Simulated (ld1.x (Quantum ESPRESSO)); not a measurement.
## actinium (Ac) TM: all-electron and pseudo phase curves

ld1.x (Quantum ESPRESSO) 7.5 input, shortened:

```
&input
   title='Ac', zed=89., rel=1, dft='PBE', iswitch=3,
   config='[Rn] 5f-2 6d2 7s1 7p0'
 /
 &inputp
   pseudotype=2, tm=.true., lloc=-1, rcloc=3.95,
   nlcc=.true., new_core_ps=.true.
 /
4
6S  1  0   2.00   0.00  1.85  1.85  0.0
6P  2  1   6.00   0.00  3.05  3.05  0.0
6D  3  2   2.00   0.00  4.20  4.20  0.0
5F  4  3  -2.00   0.30  3.55  3.55  0.0
 &test
   configts(1)='6s2 6p6 6d2 7s1 7p0'
 /
```

Occupied shells without a wave of their own: 7s. They enter only through the test configuration that unscreens the potential, and ld1.x also counts them in the model core charge.

The phase is arctan(r·u′/u) with u = r·R(r), unwrapped; energies in Ry, scanned from -5 to 5 Ry. A pole is an energy at which the radial function vanishes at the test radius. The pseudo phase is shifted by a multiple of π to meet the all-electron one at the reference energy, and phase errors are pseudo minus all-electron; the curves can meet again beyond the range given. Levels narrower than the energy grid can be missing from the lists of poles. n/a: not evaluated, since a narrow level or a reset projector energy made the automatic matching unsafe.

| channel | radius (bohr) | reference energy (Ry) | poles, all-electron | poles, pseudo | unbroken range about the reference energy with phases within 0.05 rad | phase error 1 Ry above the reference energy (rad) |
| --- | --- | --- | --- | --- | --- | --- |
| s | 4.56 | -2.92 | 0.31, 3.33 | 0.36, 2.25 | n/a | n/a |
| p | 4.56 | -1.43 | -1.41, 1.06, 4.37 | -1.41, 1.13, 4.22 | below -0.1 | +0.008 |
| d | 4.56 | -0.14 | 0.10, 2.35 | 0.10, 2.41 | below 0.9 | +0.041 |
| f | 4.56 | 0.30 | 0.10, 1.69, 4.41 | 0.09, 1.48, 4.03 | 0.1 to 0.6 | -0.068 |

The potential misses its own reference levels by up to 0.3 eV. ld1.x takes every shell without a wave as core, so the model core holds the 7s electrons as well and exchange and correlation see them twice. This cancels in the reference configuration, but the file is broken for other ones, and its errors say nothing about a proper core correction.

Phases in the s channel:

```json
{"E (Ry)": "-5.00", "all-electron": "1.468", "pseudo": "1.468"}
{"E (Ry)": "-4.74", "all-electron": "1.465", "pseudo": "1.465"}
{"E (Ry)": "-4.48", "all-electron": "1.462", "pseudo": "1.462"}
{"E (Ry)": "-4.22", "all-electron": "1.458", "pseudo": "1.458"}
{"E (Ry)": "-3.96", "all-electron": "1.454", "pseudo": "1.454"}
{"E (Ry)": "-3.70", "all-electron": "1.449", "pseudo": "1.449"}
{"E (Ry)": "-3.44", "all-electron": "1.444", "pseudo": "1.444"}
{"E (Ry)": "-3.18", "all-electron": "1.437", "pseudo": "1.437"}
{"E (Ry)": "-2.92", "all-electron": "-1.634", "pseudo": "-1.635"}
{"E (Ry)": "-2.66", "all-electron": "-1.717", "pseudo": "-1.717"}
{"E (Ry)": "-2.40", "all-electron": "-1.727", "pseudo": "-1.727"}
{"E (Ry)": "-2.14", "all-electron": "-1.740", "pseudo": "-1.739"}
{"E (Ry)": "-1.88", "all-electron": "-1.755", "pseudo": "-1.754"}
{"E (Ry)": "-1.62", "all-electron": "-1.775", "pseudo": "-1.774"}
{"E (Ry)": "-1.36", "all-electron": "-1.804", "pseudo": "-1.802"}
{"E (Ry)": "-1.10", "all-electron": "-1.850", "pseudo": "-1.846"}
{"E (Ry)": "-0.84", "all-electron": "-1.936", "pseudo": "-1.926"}
{"E (Ry)": "-0.58", "all-electron": "-2.173", "pseudo": "-2.126"}
{"E (Ry)": "-0.32", "all-electron": "-3.435", "pseudo": "-3.108"}
{"E (Ry)": "-0.06", "all-electron": "-4.459", "pseudo": "-4.379"}
{"E (Ry)": "0.20", "all-electron": "-4.666", "pseudo": "-4.638"}
{"E (Ry)": "0.46", "all-electron": "-4.762", "pseudo": "-4.749"}
{"E (Ry)": "0.72", "all-electron": "-4.835", "pseudo": "-4.837"}
{"E (Ry)": "0.98", "all-electron": "-4.920", "pseudo": "-4.959"}
{"E (Ry)": "1.24", "all-electron": "-5.069", "pseudo": "-5.346"}
{"E (Ry)": "1.50", "all-electron": "-5.530", "pseudo": "-7.210"}
{"E (Ry)": "1.76", "all-electron": "-6.979", "pseudo": "-7.670"}
{"E (Ry)": "2.02", "all-electron": "-7.520", "pseudo": "-7.792"}
{"E (Ry)": "2.28", "all-electron": "-7.675", "pseudo": "-7.861"}
{"E (Ry)": "2.54", "all-electron": "-7.749", "pseudo": "-7.920"}
{"E (Ry)": "2.80", "all-electron": "-7.794", "pseudo": "-7.997"}
{"E (Ry)": "3.06", "all-electron": "-7.827", "pseudo": "-8.159"}
{"E (Ry)": "3.32", "all-electron": "-7.853", "pseudo": "-9.041"}
{"E (Ry)": "3.58", "all-electron": "-7.877", "pseudo": "-10.573"}
{"E (Ry)": "3.84", "all-electron": "-7.901", "pseudo": "-10.805"}
{"E (Ry)": "4.10", "all-electron": "-7.927", "pseudo": "-10.885"}
{"E (Ry)": "4.36", "all-electron": "-7.961", "pseudo": "-10.929"}
{"E (Ry)": "4.62", "all-electron": "-8.009", "pseudo": "-10.958"}
{"E (Ry)": "4.88", "all-electron": "-8.098", "pseudo": "-10.980"}
```

Run time: the run behind this took 3.7 s of wall time on one thread (processor not recorded).
